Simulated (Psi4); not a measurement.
## Extrapolating along a basis family

System: CH$_{5}$AlO$_{3}$ (SMILES C[O][Al]([OH])[OH]), singlet, geometry from GFN2-xTB (such geometries of metal compounds can be far from the true shape). Level: B3LYP/cc-pV(D+d)Z in Psi4. Sums are taken with unrounded values, so a last digit can differ.

Here is a job for Psi4.
```
memory 2 GB

molecule {
0 1
  Al    0.11854777    0.42161368    0.30177496
  O     1.18262766    1.66730739    0.03934276
  H     1.77979529    1.89464051   -0.66005521
  O    -0.78946287    0.35064854    1.68672576
  H    -0.89551529    0.87320786    2.46975913
  O    -0.00976476   -0.75176341   -0.86403699
  C    -0.56274936   -1.93644620   -1.35650204
  H    -1.05562774   -1.73477466   -2.31177638
  H     0.23434249   -2.66858309   -1.51388606
  H    -1.29481981   -2.35633143   -0.66435589
}

set basis cc-pv(d+d)z

energy('b3lyp')
print_variables()
```

The same job in three bases:

| basis | X | SCF energy (Eh) |
|---|---|---|
| cc-pV(D+d)Z | 2 | -509.398411 |
| cc-pV(T+d)Z | 3 | -509.522724 |
| cc-pV(Q+d)Z | 4 | -509.553987 |

Q: Estimate the basis-set limit.

A: For E(X) = E∞ + A exp(-bX) three points give E∞ = E3 - (E3 - E2)²/(E1 + E3 - 2 E2) = -509.553987 - (-0.031263)²/(0.093050) = -509.56449 Eh, so the largest basis still lies 10.5 mEh above this estimate. The second step gains 0.25 of the first. The exponential form is used since the steps shrink steadily here. These limits are estimates from the fitted forms, not computed values.
